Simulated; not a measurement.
`CC[CH2][SnH3]` + `O=CO` → `O=C[O][SnH3]` + `CCC`  (ligand exchange at the Sn–C bond)

Program: an electronic-structure code. Geometries: PBE0-D4/def2-TZVP. ΔE: electronic, gas phase. CCSD(T)/CBS is the MP2 limit (def2-TZVPP, def2-QZVPP) plus CCSD(T) − MP2 in def2-TZVPP, frozen cores. This one scheme is used for every species. Functionals use def2-TZVPP. B3LYP here is the variant with VWN-RPA as its local correlation; programs differ in this. def2 core potentials past Kr. For Sn outer-core shells are correlated without core-valence functions, which leaves a few kJ/mol of doubt a bond. One conformer a species, not always the lowest.

```
             level  ΔE (kcal/mol)
           ωB97X-V          -17.7
            r2SCAN          -18.4
             B3LYP          -18.0
     HF/def2-TZVPP          -19.2
    MP2/def2-TZVPP          -15.5
   CCSD/def2-TZVPP          -15.9
     HF/def2-QZVPP          -19.6
SCS-MP2/def2-QZVPP          -17.2
```

Q: What does CCSD(T)/CBS give? (Best estimate.)

A: Computed: -16.9 kcal/mol. The listed levels differ from it by -0.8, -1.5, -1.1, -2.3, 1.4, 1.0, -2.7, -0.3 kcal/mol.

Largest T1 diagnostic among the species: 0.017.

In def2-TZVPP, CCSD(T) changes the Hartree–Fock value by +3.2 kcal/mol (the triples alone add −0.1 kcal/mol) and MP2 changes it by +3.7 kcal/mol.

CCSD(T)/CBS has its own doubt, a few kJ/mol and more with outer-core shells, so smaller differences from it don't rank the levels.

Wall-clock times of runs on species here (5 to 14 atoms): PBE0-D4/def2-TZVPP single point (4 runs), 1.6 to 3.9 s each on 2 to 4 threads; CCSD(T)/def2-QZVPP single point, 8 min on 2 threads. They ran on AMD EPYC or Arm Neoverse V1 (where recorded). Some hosts were shared, so the times are rough. The program was a development build.
